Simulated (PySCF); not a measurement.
Simulated outer-valence photoelectron spectrum of `BN(C)C`. Computed with EOM-IP-CCSD/aug-cc-pVDZ in PySCF, restricted Hartree–Fock reference, 4 core orbitals frozen, non-relativistic, gas phase, PBE0-D3(BJ)/def2-SVP geometry.

Each root has a Gaussian of 0.6 eV full width with its one-hole share as area; cross sections and vibrations are left out, and the highest printed point is 100.

(ionisation energy (eV), intensity): (8.6, 0), (8.8, 1), (9.0, 8), (9.2, 27), (9.4, 48), (9.6, 46), (9.8, 24), (10.0, 7), (10.2, 1), (10.4, 0), (10.6, 0), (10.8, 1), (11.0, 4), (11.2, 18), (11.4, 41), (11.6, 51), (11.8, 34), (12.0, 12), (12.2, 3), (12.4, 6), (12.6, 24), (12.8, 54), (13.0, 78), (13.2, 78), (13.4, 58), (13.6, 40), (13.8, 45), (14.0, 53), (14.2, 43), (14.4, 38), (14.6, 48), (14.8, 48), (15.0, 28), (15.2, 16), (15.4, 35), (15.6, 79), (15.8, 100), (16.0, 69), (16.2, 25), (16.4, 5), (16.6, 1)

**Question.** Where are the maxima, and how many lines lie under the curve?

**Answer.** 6 maxima, at 9.5, 11.6, 13.1, 14.0, 14.7 and 15.8 eV, from 8 lines. At this width some lines have no maximum of their own.

**Question.** List the lines with their holes.

**Answer.** 
```csv
E (eV),leading hole (HF orbital),area,Koopmans (eV)
9.49,HOMO,0.95,10.35
11.57,HOMO-1,0.95,12.35
12.93,HOMO-2,0.95,14.03
13.27,HOMO-3,0.96,14.18
13.99,HOMO-4,0.96,14.82
14.71,HOMO-5,0.94,15.76
15.76,HOMO-6,0.94,17.06
15.80,HOMO-7,0.94,17.10
```

The widest gap, 2.08 eV, lies between 9.49 and 11.57 eV. Only orbitals with −ε under 21 eV, eight at most, were ionised, so the high end of the curve may lack lines.

The PySCF run behind this (12 atoms in its input) took 2.8 min of wall time on one thread of Intel Xeon Platinum 8488C, with a peak memory of 3 GiB. The host was shared with other jobs, which can slow a run.
